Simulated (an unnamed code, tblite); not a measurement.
Redistribution: C2H3Cl + C2H4FI → C2H3I + C2H4ClF

Species: C2H3Cl `C=CCl`, singlet; C2H4FI `FCCI`, singlet; C2H3I (vinyl iodide) `C=CI`, singlet; C2H4ClF `FCCCl`, singlet. The partners trade Cl for I; both sit on C, so the bond types are kept.

Shapes, held fixed at every level: PBE0-D4/def2-TZVP. Flexible molecules stand in one conformer, not always the lowest. Programs: unnamed code, tblite 0.8.0. The zero-point and thermal change to 298 K, harmonic and unscaled (PBE0-D4/def2-TZVP), is -0.4 kJ/mol.

**Question.** Estimate ΔH(298 K) of this reaction.

**Answer.** The highest level, CCSD(T)/def2-TZVPP, gives ΔH(298 K) = +10.6 kJ/mol; the levels span +7.6 to +12.0. The column of differences is taken from that level and isn't an error. No measured value is set beside it here. For atoms past krypton def2 sets carry core potentials with scalar relativity. Outer-core shells of I are correlated, in sets that cover them unevenly. Core time is wall time times threads, on shared x86 and Arm servers, and rough.

```tsv
level	kind	ΔH(298 K) (kJ/mol)	less CCSD(T)/def2-TZVPP	core time (sum over the molecules)
GFN1-xTB	semi-empirical	+10.1	-0.5	–
HF/def2-SVP	Hartree–Fock	+7.6	-3.0	–
PBE-D4/def2-TZVPP	GGA	+12.0	+1.4	17 s
B3LYP-D4/def2-TZVPP	global hybrid	+10.6	0.0	22 s
PBE0-D4/def2-TZVPP	global hybrid	+11.3	+0.7	18 s
wB97M-V/def2-TZVPP	range-separated hybrid	+10.4	-0.2	53 s
wB97X-V/def2-TZVPP	range-separated hybrid	+10.1	-0.5	40 s
CCSD/def2-TZVPP	coupled cluster or CI	+10.0	-0.6	–
CCSD(T)/def2-TZVPP	coupled cluster or CI	+10.6	0.0	5.7 min
```

Timing: PBE0-D4/def2-TZVP vibrational analysis in the unnamed code (4 runs, 6 to 8 atoms), 15 s to 2.1 min each on 2 to 4 threads. The times give a sense of scale, and aren't a controlled comparison. Some hosts were shared, so the times are rough. The unnamed code was a development build.
